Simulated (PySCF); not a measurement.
Members of one series of related molecules.

All values: PBE0/pcSseg-1 (PySCF) at GFN2-xTB geometries, gas phase, one conformer each.

Question: Rank by LUMO energy, highest first.
A. `N#C[SiH2]CC(=O)CC[SiH3]`
B. `C#C[SiH2]CC(=O)CC[SiH3]`
C. `C[SiH2]CC(=O)CC[SiH3]`
D. `O=C(CC[SiH3])C[SiH2]O`

Answer: C (-0.53 eV), D (-0.93 eV), B (-1.06 eV), A (-1.47 eV).

Question: Rank by the lowest IAO charge on any atom, lowest value first.
A. `O=C(CC[SiH3])C[SiH2]F`
B. `O=C(CC[SiH3])C[SiH2]P`
C. `N[SiH2]CC(=O)CC[SiH3]`
D. `N#C[SiH2]CC(=O)CC[SiH3]`
E. `O=C(CC[SiH3])C[SiH2]O`
F. `C[SiH2]CC(=O)CC[SiH3]`

Answer: C (-0.843 e), E (-0.801 e), F (-0.718 e), A (-0.611 e), D (-0.592 e), B (-0.574 e).

Question: Rank by the highest Hirshfeld charge on any atom, highest value first.
A. `C[SiH2]CC(=O)CC[SiH3]`
B. `O=C(CC[SiH3])C[SiH2]F`
C. `C(C(=O)CC[SiH3])[SiH2]S`
D. `C([SiH2]O)C(CC[SiH3])=O`
E. `N#C[SiH2]CC(=O)CC[SiH3]`
F. `O=C(C[SiH2]P)CC[SiH3]`

Answer: B (+0.454 e), D (+0.415 e), E (+0.373 e), A (+0.360 e), C (+0.314 e), F (+0.301 e).

All values together:

| SMILES | change | formula | μ (D) | HOMO (eV) | LUMO (eV) | lowest IAO charge (e) | highest IAO charge (e) | lowest Hirshfeld charge (e) | highest Hirshfeld charge (e) |
| --- | --- | --- | --- | --- | --- | --- | --- | --- | --- |
| O=C(C[SiH3])CC[SiH3] | parent | C4H12OSi2 | 4.09 | -7.42 | -0.90 | -0.576 (C) | +0.624 (Si) | -0.178 (O) | +0.339 (Si) |
| C[SiH2]CC(=O)CC[SiH3] | H on Si replaced by CH3 | C5H14OSi2 | 2.34 | -7.23 | -0.53 | -0.718 (C) | +0.779 (Si) | -0.219 (O) | +0.360 (Si) |
| C#C[SiH2]CC(=O)CC[SiH3] | H on Si replaced by ethynyl | C6H12OSi2 | 4.24 | -7.47 | -1.06 | -0.578 (C) | +0.803 (Si) | -0.177 (O) | +0.381 (Si) |
| O=C(CC[SiH3])C[SiH2]Cl | H on Si replaced by Cl | C4H11ClOSi2 | 3.84 | -7.57 | -0.97 | -0.595 (C) | +0.824 (Si) | -0.177 (O) | +0.366 (Si) |
| O=C(CC[SiH3])C[SiH2]O | H on Si replaced by OH | C4H12O2Si2 | 3.43 | -7.62 | -0.93 | -0.801 (O) | +1.043 (Si) | -0.313 (O) | +0.415 (Si) |
| N#C[SiH2]CC(=O)CC[SiH3] | H on Si replaced by CN | C5H11NOSi2 | 4.00 | -8.18 | -1.47 | -0.592 (C) | +0.773 (Si) | -0.211 (N) | +0.373 (Si) |
| N[SiH2]CC(=O)CC[SiH3] | H on Si replaced by NH2 | C4H13NOSi2 | 3.33 | -7.14 | -0.43 | -0.843 (N) | +0.921 (Si) | -0.318 (N) | +0.383 (Si) |
| O=C(CC[SiH3])C[SiH2]S | H on Si replaced by SH | C4H12OSSi2 | 4.09 | -7.33 | -1.15 | -0.602 (C) | +0.709 (Si) | -0.168 (C) | +0.314 (Si) |
| O=C(CC[SiH3])C[SiH2]P | H on Si replaced by PH2 | C4H13OPSi2 | 3.43 | -7.45 | -0.94 | -0.574 (C) | +0.618 (Si) | -0.179 (O) | +0.301 (Si) |
| O=C(CC[SiH3])C[SiH2]F | H on Si replaced by F | C4H11FOSi2 | 3.76 | -7.56 | -1.00 | -0.611 (C) | +1.111 (Si) | -0.203 (F) | +0.454 (Si) |

Conformers: `[O:1]=[C:2]([CH2:3][SiH3:4])[CH2:5][CH2:6][SiH3:7]` with O1–C2–C3–Si4 87°, O1–C2–C5–C6 -29°, C2–C5–C6–Si7 45°; `[CH3:1][SiH2:2][CH2:3][C:4](=[O:5])[CH2:6][CH2:7][SiH3:8]` with C1–Si2–C3–C4 64°, Si2–C3–C4–O5 -84°, C3–C4–C6–C7 -165°, C4–C6–C7–Si8 66°; `[CH:1]#[C:2][SiH2:3][CH2:4][C:5](=[O:6])[CH2:7][CH2:8][SiH3:9]` with C2–Si3–C4–C5 177°, Si3–C4–C5–O6 80°, C4–C5–C7–C8 -165°, C5–C7–C8–Si9 -45°; `[O:1]=[C:2]([CH2:3][CH2:4][SiH3:5])[CH2:6][SiH2:7][Cl:8]` with O1–C2–C3–C4 16°, C2–C3–C4–Si5 -44°, O1–C2–C6–Si7 74°, C2–C6–Si7–Cl8 65°; `[O:1]=[C:2]([CH2:3][CH2:4][SiH3:5])[CH2:6][SiH2:7][OH:8]` with O1–C2–C3–C4 13°, C2–C3–C4–Si5 65°, O1–C2–C6–Si7 -69°, C2–C6–Si7–O8 48°, C6–Si7–O8–H -17°; `[N:1]#[C:2][SiH2:3][CH2:4][C:5](=[O:6])[CH2:7][CH2:8][SiH3:9]` with C2–Si3–C4–C5 -178°, Si3–C4–C5–O6 -3°, C4–C5–C7–C8 -158°, C5–C7–C8–Si9 -46°; `[NH2:1][SiH2:2][CH2:3][C:4](=[O:5])[CH2:6][CH2:7][SiH3:8]` with H–N1–Si2–C3 47° and -174°, N1–Si2–C3–C4 171°, Si2–C3–C4–O5 84°, C3–C4–C6–C7 166°, C4–C6–C7–Si8 -66°; `[O:1]=[C:2]([CH2:3][CH2:4][SiH3:5])[CH2:6][SiH2:7][SH:8]` with O1–C2–C3–C4 21°, C2–C3–C4–Si5 -46°, O1–C2–C6–Si7 23°, C2–C6–Si7–S8 55°, C6–Si7–S8–H -64°; `[O:1]=[C:2]([CH2:3][CH2:4][SiH3:5])[CH2:6][SiH2:7][PH2:8]` with O1–C2–C3–C4 28°, C2–C3–C4–Si5 -45°, O1–C2–C6–Si7 -84°, C2–C6–Si7–P8 -166°, C6–Si7–P8–H -77° and -171°; `[O:1]=[C:2]([CH2:3][CH2:4][SiH3:5])[CH2:6][SiH2:7][F:8]` with O1–C2–C3–C4 17°, C2–C3–C4–Si5 -43°, O1–C2–C6–Si7 84°, C2–C6–Si7–F8 69°.

Question: Give the shifts from the parent, `O=C(C[SiH3])CC[SiH3]`.

Answer: 
```csv
SMILES,change in μ (D),change in HOMO (eV),change in LUMO (eV)
C[SiH2]CC(=O)CC[SiH3],-1.75,+0.19,+0.37
C#C[SiH2]CC(=O)CC[SiH3],+0.15,-0.05,-0.16
O=C(CC[SiH3])C[SiH2]Cl,-0.25,-0.15,-0.07
O=C(CC[SiH3])C[SiH2]O,-0.66,-0.20,-0.03
N#C[SiH2]CC(=O)CC[SiH3],-0.09,-0.76,-0.57
N[SiH2]CC(=O)CC[SiH3],-0.76,+0.28,+0.47
O=C(CC[SiH3])C[SiH2]S,0.00,+0.09,-0.25
O=C(CC[SiH3])C[SiH2]P,-0.66,-0.03,-0.04
O=C(CC[SiH3])C[SiH2]F,-0.33,-0.14,-0.10
```

Cost: 10 timed runs behind this (PBE0/pcSseg-1 NMR shielding; inputs of 19 to 22 atoms) needed 36 to 91 s of wall time each (median 57 s), on one thread of various Arm Neoverse and Intel Xeon processors. The hosts were shared, so the times are rough.
